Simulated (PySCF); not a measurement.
Species: C5H9B.
SMILES with atom numbers: `[BH2:1][C@@H:2]1[CH2:3][C:4]12[CH2:5][CH2:6]2` (hydrogens: H7, H8 on B1; H9 on C2; H10, H11 on C3; H12, H13 on C5; H14, H15 on C6)

Geometry (PBE0-D3(BJ)/def2-SVP, Å), atoms numbered from 1 in this order:
```xyz
15
C5H9B angstrom
B      2.0023   -0.0659    0.9356
C      1.2268    0.2178   -0.3536
C      0.3613    1.5072   -0.4006
C     -0.2798    0.2073   -0.2940
C     -1.3434   -0.5453   -0.9891
C     -1.3213   -0.4432    0.5264
H      3.0683   -0.6393    0.9296
H      1.5269    0.2912    1.9918
H      1.6441   -0.0746   -1.3233
H      0.3910    2.1600    0.4766
H      0.3418    2.0240   -1.3647
H     -2.1068    0.0202   -1.5325
H     -1.0880   -1.5115   -1.4348
H     -1.0603   -1.3419    1.0925
H     -2.0684    0.1954    1.0077
```

Jobs on this species (15 atoms, 44 electrons) with PySCF (density fitting). Hardware of each: Arm Neoverse V2, one thread, no GPU (shared host). The host was shared with other jobs, so the times are rough.

```
                level and settings                                                                          work  basis functions  SCF cycles  wall time
                         LDA/pcJ-1  spin–spin couplings from 15 perturbed nuclei, spin–dipole term for 1 of them              252           ?          ?
                          HF/pcJ-1  spin–spin couplings from 15 perturbed nuclei, spin–dipole term for 1 of them              252           ?          ?
                         KT2/pcJ-1  spin–spin couplings from 15 perturbed nuclei, spin–dipole term for 1 of them              252          15       35 s
                         PBE/pcJ-1  spin–spin couplings from 15 perturbed nuclei, spin–dipole term for 1 of them              252          14       32 s
                       B97-2/pcJ-1  spin–spin couplings from 15 perturbed nuclei, spin–dipole term for 1 of them              252          12       45 s
                        PBE0/pcJ-1  spin–spin couplings from 15 perturbed nuclei, spin–dipole term for 1 of them              252          12       46 s
PBE0-D3(BJ)/def2-SVP, grid level 1                                   geometry optimisation from a GFN2-xTB start              129          37       34 s
```

Task: Fill in the missing figures.

Result: 
- LDA/pcJ-1; spin–spin couplings from 15 perturbed nuclei, spin–dipole term for 1 of them: 22 s, 13 SCF cycles
- HF/pcJ-1; spin–spin couplings from 15 perturbed nuclei, spin–dipole term for 1 of them: 39 s, 10 SCF cycles

Task: What do all jobs in the table cost together?

Result: About 4.2 min; the longest takes about 18 % of that, and about 2.1 times as long as the shortest.
